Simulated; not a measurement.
Consider the cleavage of the B–B bond: `BB(C)F` + `[NH2][AlH2]` → `B[NH][AlH2]` + `CBF`.

Isolated molecules relaxed with PBE0-D4/def2-TZVP; ΔE leaves out vibrations. CCSD(T)/CBS adds triple-zeta CCSD(T) − MP2 to the extrapolated MP2 energy (def2 sets, frozen cores). This one scheme is used for every species. Functionals use def2-TZVPP. B3LYP here is the variant with VWN-RPA as its local correlation; programs differ in this. HSE06 is defined as in plane-wave codes.

`BB(C)F`:

Cartesian coordinates in Å:
```
B -1.398 -0.558 0.603
B -0.047 0.421 0.399
C 1.050 0.172 -0.690
F 0.136 1.475 1.206
H -2.423 -0.352 0.016
H -1.376 -1.538 1.294
H 0.816 -0.615 -1.408
H 1.985 -0.103 -0.184
H 1.256 1.099 -1.237
```

`[NH2][AlH2]`:

```xyz
6

N     0.303    0.887    0.034
Al   -0.268   -0.783   -0.030
H    -0.125    1.621    0.575
H     1.103    1.242   -0.464
H    -1.547   -1.162    0.823
H     0.533   -1.805   -0.937
```

`B[NH][AlH2]`:

```xyz
8

B    -0.995    0.369   -0.920
N     0.317    0.301   -0.427
Al    0.787   -0.515    1.110
H    -1.236    0.932   -1.953
H    -1.875   -0.148   -0.287
H     1.025    0.751   -0.993
H    -0.343   -1.206    1.965
H     2.320   -0.484    1.504
```

`CBF`:

Z-matrix (Å, degrees):
```
C
B 1 1.553
H 1 1.096 2 109.6
H 1 1.091 2 114.0 3 122.5
H 1 1.096 2 109.7 3 -114.9
F 2 1.327 1 120.6 3 -122.2
H 2 1.202 1 123.5 3 57.8
```

```csv
level,ΔE (kJ/mol),difference from CCSD(T)/CBS
LDA (SPW92),-155.8,-1.4
PBE-D4,-148.4,6.0
BLYP-D4,-152.2,2.2
r2SCAN-D4,-151.9,2.5
HSE06-D4,-151.1,3.3
BHLYP-D4,-157.3,-2.9
B2PLYP,-157.7,-3.3
PBE-QIDH,-157.0,-2.6
revPBE,-144.8,9.6
BLYP,-151.3,3.1
B3LYP,-153.7,0.7
HSE06,-150.9,3.5
CCSD(T)/def2-TZVPP,-157.0,-2.6
HF/def2-QZVPP,-156.4,-2.0
HF/CBS(def2),-156.4,-2.0
MP2/CBS(def2),-160.7,-6.3
CCSD(T)/CBS,-154.4,0
```

Largest T1 diagnostic among the species: 0.012.

Leaving LDA and LC-ωPBE aside and taking each functional with its dispersion term where it has one, the values, not all of them listed here, spread over 10.9 kJ/mol, from B2PLYP to revPBE-D4. LDA lies −7.7 kJ/mol from PBE without D4. At CCSD(T), def2-SVP lies −18.0 kJ/mol from the extrapolated value and def2-TZVPP −2.6 kJ/mol. From BLYP to BHLYP (50 % exact exchange), in def2-TZVPP and without D4, ΔE moves by −5.4 kJ/mol.

CCSD(T)/CBS has its own doubt, a few kJ/mol and more with outer-core shells, so smaller differences from it don't rank the levels.

Wall times of runs on species here (6 to 9 atoms): CCSD(T)/def2-SVP single point (4 runs), 0.75 to 2.3 s each; BLYP-D4/def2-TZVPP single point (4 runs), 1.4 to 1.7 s each; BHLYP-D4/def2-TZVPP single point (4 runs), 1.3 to 2.3 s each; r2SCAN-D4/def2-TZVPP single point (4 runs), 2.3 to 3 s each; PBE0-D4/def2-TZVP relaxation (4 runs), 9.5 to 20 s each; PBE0-D4/def2-TZVP vibrational analysis (4 runs), 46 to 75 s each. They ran on 2 threads of various AMD EPYC and Arm Neoverse processors (where recorded). Some hosts were shared, and the program was a development build.
